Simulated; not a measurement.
Reaction (redistribution): `C[CH2][Zn][Cl]` + `[CH3][Bi]([F])[F]` → `C[CH2][Zn][F]` + `[CH3][Bi]([F])[Cl]`

Program: an electronic-structure code. Geometries: PBE0-D4/def2-TZVP. ΔE: electronic, gas phase. CBS: MP2 limit from def2 TZ/QZ plus the TZ coupled-cluster correction, frozen cores. DFT in def2-TZVPP. B3LYP here is the variant with VWN-RPA as its local correlation; programs differ in this. HSE06 is defined as in plane-wave codes. def2 core potentials past Kr. For Bi outer-core shells are correlated without core-valence functions, which leaves a few kJ/mol of doubt a bond. Scalar relativity is left out up to krypton. One conformer a species, not always the lowest.

```tsv
level	ΔE (kJ/mol)	difference from CCSD(T)/CBS
revPBE-D4	17.4	-3.6
r2SCAN-D4	21.6	0.6
B3LYP-D4	17.6	-3.4
r2SCAN0-D4	22.1	1.1
HSE06-D4	19.6	-1.4
BHLYP-D4	19.7	-1.3
revPBE	19.4	-1.6
PBE0	21.2	0.2
HSE06	20.8	-0.2
CAM-B3LYP	23.0	2.0
HF/def2-SVP	18.4	-2.6
HF/def2-TZVPP	26.8	5.8
MP2/def2-TZVPP	14.9	-6.1
HF/def2-QZVPP	26.9	5.9
MP2/def2-QZVPP	16.3	-4.7
CCSD/CBS(def2)	21.6	0.6
CCSD(T)/CBS	21.0	0
```

Largest T1 diagnostic among the species: 0.015.

At CCSD(T), def2-SVP lies −7.1 kJ/mol from the extrapolated value and def2-TZVPP −2.3 kJ/mol. In def2-TZVPP, CCSD(T) changes the Hartree–Fock value by −8.0 kJ/mol (the triples alone add −0.5 kJ/mol) and MP2 by −11.9 kJ/mol. Leaving LDA and LC-ωPBE aside and taking each functional with its dispersion term where it has one, the values, not all of them listed here, spread over 8.6 kJ/mol, from BLYP-D4 to ωB97X-V.

Wall times of runs on species here (7 to 9 atoms): BLYP-D4/def2-TZVPP single point (4 runs), 1.6 to 1.8 s each; PBE0-D4/def2-TZVP vibrational analysis (4 runs), 85 s to 1.7 min each. They ran on 2 to 4 threads of Arm Neoverse V1 or Arm Neoverse V2 (where recorded). Some hosts were shared, so the times are rough. The program was a development build.
